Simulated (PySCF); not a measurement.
Several orderings of computed values.

All species are isolated and taken at one optimised geometry, non-relativistic unless stated. Electronic properties by PySCF.

Dipoles, sizes and rotational constants follow the conformer. The torsions of the flexible species, by atom-mapped SMILES:
- `[CH2:1]=[C:2]([Cl:3])[O:4][CH3:5]`: C1–C2–O4–C5 172°
- `[F:1][C:2]([F:3])=[C:4]([F:5])[CH:6]1[CH2:7][S:8][CH2:9]1`: C2–C4–C6–C7 125°
- `[F:1][CH:2]([F:3])[C:4](=[S:5])[C:6]([F:7])([F:8])[F:9]`: F1–C2–C4–S5 140°, C2–C4–C6–F7 -161°
- `[CH2:1]=[C:2]([CH+:3][CH3:4])[CH2:5][CH3:6]`: C1–C2–C3–C4 -178°, C1–C2–C5–C6 93°
- `[CH2:1]=[CH:2][CH2:3][C:4]([CH3:5])[CH3:6]`: C1–C2–C3–C4 105°, C2–C3–C4–C5 85°
- `[CH2:1]=[C:2]=[C:3]([CH3:4])[CH:5][C:6]#[C:7][CH3:8]`: C2–C3–C5–C6 180°

Question: Rank by static isotropic polarisability, highest first (PBE0/def2-SVPD at GFN2-xTB geometries).
A. `FC(F)=C(F)C1CSC1`
B. `C(C(C(F)(F)F)=S)(F)F`
C. `C=C([CH+]C)CC`
D. `C=C(Cl)OC`

Answer: A (80.8 au), C (71.3 au), B (60.1 au), D (57.0 au).

Q: Give the two extremes of that set as polarisability volumes in Å³.

A: `C=C(Cl)OC`: 8.44 Å³; `FC(F)=C(F)C1CSC1`: 11.97 Å³.

Question: Rank by HOMO–LUMO gap, highest first (PBE0/def2-SVPD at GFN2-xTB geometries).
A. `FC(F)C(=S)C(F)(F)F`
B. `C=C([CH+]C)CC`
C. `FC(F)=C(F)C1CSC1`
D. `C=C(Cl)OC`

Answer: D (7.02 eV), C (6.04 eV), B (4.68 eV), A (4.01 eV).

Question: Rank by smallest rotational constant, highest first (GFN2-xTB).
A. `FC(F)C(=S)C(F)(F)F`
B. `C=C(Cl)OC`
C. `C=CC[C](C)C` [radical]
D. `C=C=C(C)[CH]C#CC` [radical]
E. `FC(F)=C(F)C1CSC1`

Answer: B (2.299 GHz), C (1.951 GHz), A (0.954 GHz), D (0.751 GHz), E (0.641 GHz).

Q: By how much do the two ends of that ranking differ?

A: By 1.658 GHz, between `C=C(Cl)OC` and `FC(F)=C(F)C1CSC1`.

Question: Rank by electronic spatial extent ⟨r²⟩ about the centre of nuclear charge, lowest first (PBE0/def2-SVPD at GFN2-xTB geometries).
A. `FC(F)=C(C1CSC1)F`
B. `FC(F)C(=S)C(F)(F)F`
C. `C=C([CH+]C)CC`
D. `C=C(Cl)OC`

Answer: D (531 bohr²), C (667 bohr²), B (1192 bohr²), A (1632 bohr²).

Question: Rank by lowest singlet excitation, highest first (TDDFT PBE0/def2-SVPD at GFN2-xTB geometries).
A. `FC(F)=C(F)C1CSC1`
B. `C=C([CH+]C)CC`
C. `C=C(Cl)OC`
D. `FC(F)C(=S)C(F)(F)F`

Answer: C (5.73 eV), A (4.46 eV), B (3.94 eV), D (2.16 eV).

Q: Give the two extremes of that set as wavelengths.

A: `FC(F)C(=S)C(F)(F)F`: 574 nm; `C=C(Cl)OC`: 216 nm.

Time and hardware: 6 timed runs behind this (inputs of 10 to 17 atoms) took 15 to 98 s of wall time each (median 36 s), on one thread of Arm Neoverse V1 or Intel Xeon 6975P-C (where recorded). Some hosts were shared with other jobs, which can slow a run.
